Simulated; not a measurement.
Values are calculated unless marked as measured or tabulated.
Question: Ionisation of Th3+, [Rn] 5f1, to Th4+, [Rn], under several functionals. Dirac Kohn-Sham, spin-unpolarised, spherical densities, finite nucleus; open shells fill j = l - 1/2 first; a radial shooting solver on a logarithmic mesh with Libxc functionals. Known Delta-SCF values: HCTH/407 30.072 eV; RPBE 29.357 eV. What does PW91 give, and what is its highest occupied eigenvalue?

Answer: 29.475 eV by Delta-SCF; the 5f5/2 eigenvalue is -22.896 eV. NIST: 28.65 eV (measured).

Beside tabulated values, note that spin-unpolarised runs miss the spin-polarisation part of the exchange energy of open shells.

Cost: 16 timed runs behind this took 0.15 to 0.22 s of wall time each (median 0.17 s), on one thread (processor not recorded).
